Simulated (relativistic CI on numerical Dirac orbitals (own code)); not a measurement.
# Electric-dipole lines of Bh106+

These numbers are calculated, not measured: Dirac equation for one electron, model QED (radiative potential, 1s self-energy scaled to tabulated hydrogen-like ionisation energies) (own radial code, finite nucleus).

Configurations in the expansion: 1s, 2s, 2p, 3s, 3p, 3d, 4s, 4p, 4d, 4f, 5s, 5p, 5d, 5f, 5g, 6s, 6p, 6d. Levels of other configurations are missing.

| λ vac (Å) | Lower | Upper | A (s⁻¹) | gf | Branching (%) |
| --- | --- | --- | --- | --- | --- |
| 0.3864 | 2p ²P°1/2 [2] | 3d ²D3/2 [7] | 8.95e+15 | 8.01e-01 | 79.8 |
| 0.5410 | 2p ²P°3/2 [4] | 3d ²D5/2 [9] | 8.24e+15 | 2.17e+00 | 92.7 |
| 1.0971 | 3d ²D5/2 [9] | 5f ²F°7/2 [24] | 5.97e+14 | 8.62e-01 | 60.2 |
| 1.4926 | 3d ²D3/2 [7] | 4f ²F°5/2 [14] | 1.81e+15 | 3.64e+00 | 89.2 |
| 1.4936 | 3p ²P°3/2 [8] | 4d ²D5/2 [15] | 8.99e+14 | 1.80e+00 | 22.9 |
| 1.5937 | 3d ²D5/2 [9] | 4f ²F°7/2 [16] | 1.79e+15 | 5.46e+00 | 95.1 |
| 3.2081 | 4d ²D3/2 [12] | 5f ²F°5/2 [21] | 3.22e+14 | 2.98e+00 | 29.9 |
| 3.2098 | 4p ²P°3/2 [13] | 5d ²D5/2 [22] | 1.82e+14 | 1.68e+00 | 8.8 |
| 3.3950 | 4f ²F°5/2 [14] | 5g ²G7/2 [23] | 5.55e+14 | 7.68e+00 | 93.5 |
| 3.3957 | 4d ²D5/2 [15] | 5f ²F°7/2 [24] | 3.38e+14 | 4.68e+00 | 34.1 |
| 3.4819 | 4f ²F°7/2 [16] | 5g ²G9/2 [25] | 5.56e+14 | 1.01e+01 | 96.8 |
| 4.2399 | 3p ²P°1/2 [5] | 3d ²D3/2 [7] | 6.67e+13 | 7.19e-01 | 0.6 |
| 4.3342 | 3s ²S1/2 [6] | 3p ²P°3/2 [8] | 8.89e+13 | 1.00e+00 | 0.4 |
| 5.9153 | 5p ²P°3/2 [20] | 6d ²D5/2 [30] | 5.29e+13 | 1.66e+00 | 4.3 |
| 10.253 | 4p ²P°1/2 [10] | 4d ²D3/2 [12] | 2.02e+13 | 1.27e+00 | 0.4 |
| 10.477 | 4s ²S1/2 [11] | 4p ²P°3/2 [13] | 2.17e+13 | 1.43e+00 | 0.2 |
| 20.412 | 5p ²P°1/2 [17] | 5d ²D3/2 [19] | 7.03e+12 | 1.76e+00 | 0.3 |
| 20.851 | 5s ²S1/2 [18] | 5p ²P°3/2 [20] | 7.03e+12 | 1.83e+00 | 0.1 |
| 35.828 | 6p ²P°1/2 [26] | 6d ²D3/2 [28] | 2.87e+12 | 2.21e+00 | 0.2 |
| 36.591 | 6s ²S1/2 [27] | 6p ²P°3/2 [29] | 2.77e+12 | 2.23e+00 | 0.1 |

Terms are leading LS components. Brackets give the number of a level in order of energy, since labels repeat. The list gives strong lines, with weight on those to low levels, without lines whose two gauges differ by over a factor of 2.5. Levels whose partners in the same complex of configurations lie outside the list can be far off, and so can their lines. Rates are taken at the computed energies, electric ones in the length gauge.

A run of the calculation behind this needed 1.6 s of wall time on one thread (processor not recorded).
